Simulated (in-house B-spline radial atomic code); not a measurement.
Response and correlation along the 64-electron series, closed shell [Kr] 4d10 4f14 5s2 (5p1/2)2; the second-order energy is extrapolated in partial waves. Computed with a B-spline radial code for spherical atoms: relativistic RPA and second-order many-body perturbation theory on Dirac-Hartree-Fock.

Closed in jj coupling only.

```tsv
ion	Z	dipole polarisability (bohr³)	quadrupole polarisability (bohr⁵)	ratio of RPA to uncoupled dipole	second order correlation energy (Eh)	C6 of two such ions (Eh bohr⁶)
Hg16+	80	0.44959	0.49368	0.89384	-4.6325	0.70592
Tl17+	81	0.3987	0.40308	0.89662	-4.6313	0.5896
Pb18+	82	?	?	?	?	?
Bi19+	83	?	?	?	?	?
Po20+	84	0.28437	0.22853	0.90322	-4.6344	0.35655
At21+	85	0.25565	0.19134	0.90499	-4.6372	0.3047
```

(1) Fill in the row of Pb18+.

(2) Fill in the row of Bi19+.

(3) How fast does the dipole polarisability fall along the series?

Answers

(1) dipole polarisability (bohr³): 0.355; quadrupole polarisability (bohr⁵): 0.33151; ratio of RPA to uncoupled dipole: 0.89908; second order correlation energy (Eh): -4.6313; C6 of two such ions (Eh bohr⁶): 0.49572.

(2) dipole polarisability (bohr³): 0.31721; quadrupole polarisability (bohr⁵): 0.27443; ratio of RPA to uncoupled dipole: 0.90127; second order correlation energy (Eh): -4.6324; C6 of two such ions (Eh bohr⁶): 0.41928.

(3) From 0.4496 to 0.2557 bohr³; a fit of its logarithm against log Z from Z = 80 to 85 has slope -9.31.

Timing: 6 timed runs behind this needed 9.5 to 54 s of wall time each (median 16 s), on one thread (processor not recorded).
